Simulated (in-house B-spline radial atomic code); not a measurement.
A calculation on Th4+: its settings, and results tabulated from the run. Computed with a radial B-spline atomic code at the basis-set limit: scalar-relativistic (X2C) SCAN, spin-polarised, spherical fractional occupations, Fermi nucleus of rms radius 5.7848 fm.

Command:
```bash
python run_scf.py task.json out
```
Settings (nuclear radius in fm, mass in u):
```
Z                90
configuration    [Xe] 4f14 5d10 6s2 6p6
hamiltonian      x2c
method           scan,scan
spin_polarised   True
nucleus          fermi
rms_radius       5.7848
atomic_mass      232.03805
speed_of_light   137.035999084
```

Output (hartree, bohr):
```
 radial grid: 73 intervals, B-splines of order 8, outer radius 40.8511 bohr

 iter        energy (Eh)    residual
    1      -26454.333515    4.56e-01
    2      -26454.361787    2.36e-03
    3      -26454.361802    1.18e-03
    4      -26454.361805    5.90e-04
    5      -26454.361806    6.56e-05
    6      -26454.361806    7.02e-06
    7      -26454.361806    1.91e-06
    8      -26454.361806    2.25e-07

 total energy                    -26454.36181
 kinetic                           32036.0297
 electron-nucleus                 -67851.7477
 Hartree                            9827.4443
 exchange-correlation               -466.0880

 orbital      occ     eigenvalue          <r>       <r^2>       <1/r>       r_max
 1s up      1.000     -4027.5568    0.0131766  0.00024998     135.347    0.007386
 1s down    1.000     -4027.5568    0.0131766  0.00024998     135.347    0.007386
 2s up      1.000      -748.8029    0.0582108  0.00408822     32.3142     0.04971
 2s down    1.000      -748.8029    0.0582108  0.00408822     32.3142     0.04971
 2p up      3.000      -631.6441     0.054052  0.00359762     24.0543     0.04159
 2p down    3.000      -631.6441     0.054052  0.00359762     24.0543     0.04159
 3s up      1.000      -189.2075     0.151983   0.0265974     11.4424      0.1412
 3s down    1.000      -189.2075     0.151983   0.0265974     11.4424      0.1412
 3p up      3.000      -156.1672     0.155278   0.0280995     9.28503      0.1427
 3p down    3.000      -156.1672     0.155278   0.0280995     9.28503      0.1427
 3d up      5.000      -124.3586     0.142215   0.0236574     8.42362      0.1171
 3d down    5.000      -124.3586     0.142215   0.0236574     8.42362      0.1171
 4s up      1.000       -48.7895     0.331523    0.124184     4.79325      0.3157
 4s down    1.000       -48.7895     0.331523    0.124184     4.79325      0.3157
 4p up      3.000       -37.8653     0.354668    0.143024     4.03423      0.3345
 4p down    3.000       -37.8653     0.354668    0.143024     4.03423      0.3345
 4d up      5.000       -25.8920     0.370662     0.15828     3.58256      0.3392
 4d down    5.000       -25.8920     0.370662     0.15828     3.58256      0.3392
 5s up      1.000       -11.7145     0.699451    0.546714     2.06668      0.6621
 5s down    1.000       -11.7145     0.699451    0.546714     2.06668      0.6621
 5p up      3.000        -8.3699     0.782522    0.687184     1.74393      0.7318
 5p down    3.000        -8.3699     0.782522    0.687184     1.74393      0.7318
 4f up      7.000       -13.4027     0.370613    0.161358     3.21804       0.297
 4f down    7.000       -13.4027     0.370613    0.161358     3.21804       0.297
 5d up      5.000        -4.5880     0.928873    0.980393     1.42428      0.8321
 5d down    5.000        -4.5880     0.928873    0.980393     1.42428      0.8321
 6s up      1.000        -2.9002      1.53002      2.6064    0.874943        1.41
 6s down    1.000        -2.9002      1.53002      2.6064    0.874943        1.41
 6p up      3.000        -2.0479      1.80154     3.61656    0.718293       1.658
 6p down    3.000        -2.0479      1.80154     3.61656    0.718293       1.658
```

Time taken, with all properties: 1.1 s on 1 thread of Arm Neoverse N1, with other jobs on the host.

One-electron X2C: radii and densities carry no picture-change correction, so inner-shell <1/r> comes out high (for 1s by about 2 % at Z = 33, 5 % at 54, 10 % at 75, 30 % at 118) and <r> low.
